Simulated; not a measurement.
A set of 12 reactions (hydrogenolysis), with CCSD(T)/CBS values in kJ/mol:

```
                                                      reaction     ΔE
                               `OC1=NB1` + H₂ → `B1C=N1` + H₂O  -35.3
                        `S[SiH2][TeH]` + H₂ → `[SiH3]S` + H₂Te   46.3
                   `CC1(S)[SiH2]S1` + H₂ → `SC1[SiH2]S1` + CH₄  -59.0
                         `N[SiH2]NCO` + H₂ → `OCN[SiH3]` + NH₃   44.6
                   `B[SiH2][AsH]C` + H₂ → `C[AsH][SiH3]` + BH₃  -30.1
         `C[CH2][Ga]([Cl])[Cl]` + H₂ → `C[CH2][GaH][Cl]` + HCl  108.8
                     `O[Si](O)(F)Cl` + H₂ → `O[SiH](O)F` + HCl   81.5
             `C=CB[SiH2][SiH3]` + H₂ → `BC=C` + `[SiH3][SiH3]`  -27.6
      `F[CH2][GeH]([F])[SiH3]` + H₂ → `[F][GeH2][SiH3]` + `CF`  -43.0
                   `C[NH][GeH2][F]` + H₂ → `C[NH][GeH3]` + H–F   58.5
       `[AlH2][SiH2]O[SiH3]` + H₂ → `[SiH3]O[SiH3]` + `[AlH3]`  -26.0
`[AlH2][NH][SiH2][SiH3]` + H₂ → `[SiH3][SiH3]` + `[NH2][AlH2]`   27.7
```

Isolated molecules relaxed with PBE0-D4/def2-TZVP; ΔE leaves out vibrations. CCSD(T)/CBS adds triple-zeta CCSD(T) − MP2 to the extrapolated MP2 energy (def2 sets, frozen cores). Small cases extrapolate CCSD(T) itself. Functionals use def2-TZVPP. B3LYP here is the variant with VWN-RPA as its local correlation; programs differ in this. Elements past krypton have def2 core potentials. For As, Ga, Ge, Te outer-core shells are correlated without core-valence functions, which leaves a few kJ/mol of doubt a bond. Scalar relativity is left out up to krypton. Each species was taken in one conformer, which may not be the lowest.

Q: Give the mean, mean absolute and largest difference (level minus CCSD(T)/CBS, kJ/mol) for: r2SCAN-D4, B3LYP-D4, ωB97X-V, ωB97M-V, B2PLYP, B3LYP, HF/def2-TZVPP, MP2/def2-TZVPP, SCS-MP2/def2-TZVPP, CCSD/def2-TZVPP, HF/def2-QZVPP, MP2/def2-QZVPP, SCS-MP2/def2-QZVPP, HF/CBS(def2). (Estimate.)

A: the program gave:
```
             level   mean  mean absolute  largest
         r2SCAN-D4    5.3            6.0     21.4
          B3LYP-D4    0.4            3.2     13.9
           ωB97X-V   -1.6            5.0     12.3
           ωB97M-V   -1.3            4.1     10.4
            B2PLYP   -4.4            7.0    -11.2
             B3LYP   -8.4           11.1    -18.9
     HF/def2-TZVPP  -20.9           21.7    -37.2
    MP2/def2-TZVPP    2.8            4.1      7.0
SCS-MP2/def2-TZVPP   -2.8            4.9    -10.9
   CCSD/def2-TZVPP   -7.0            7.0    -16.6
     HF/def2-QZVPP  -21.1           22.1    -37.7
    MP2/def2-QZVPP    4.0            4.9      9.6
SCS-MP2/def2-QZVPP   -1.7            3.8     -9.8
      HF/CBS(def2)  -21.1           22.2    -37.8
```

The largest T1 diagnostic in the set is 0.014, for `OC1=NB1` (customary mark 0.02).

CCSD(T)/CBS is a level of theory with its own doubt, and the functionals carry their triple-zeta basis error, so these figures describe this set and don't rank the functionals.

Wall-clock times of runs on species here (2 to 14 atoms): PBE0-D4/def2-TZVPP single point (35 runs), 0.05 to 6 s each on 2 to 4 threads; r2SCAN-D4/def2-TZVPP single point (35 runs), 0.2 to 7.5 s each on 2 to 4 threads; wB97X-V/def2-TZVPP single point (35 runs), 0.15 to 13 s each on 2 to 4 threads; wB97M-V/def2-TZVPP single point (35 runs), 0.15 to 19 s each on 2 to 4 threads; PBE0-D4/def2-TZVP relaxation (35 runs), 0.15 to 71 s each on 2 to 4 threads, plus one NVIDIA H100 GPU for 2 of the runs; PBE0-D4/def2-TZVP vibrational analysis (27 runs), 0.15 s to 3.9 min each on 2 to 4 threads. They ran on various AMD EPYC and Arm Neoverse processors (where recorded). Some hosts and some GPUs were shared with other jobs. The program was a development build.
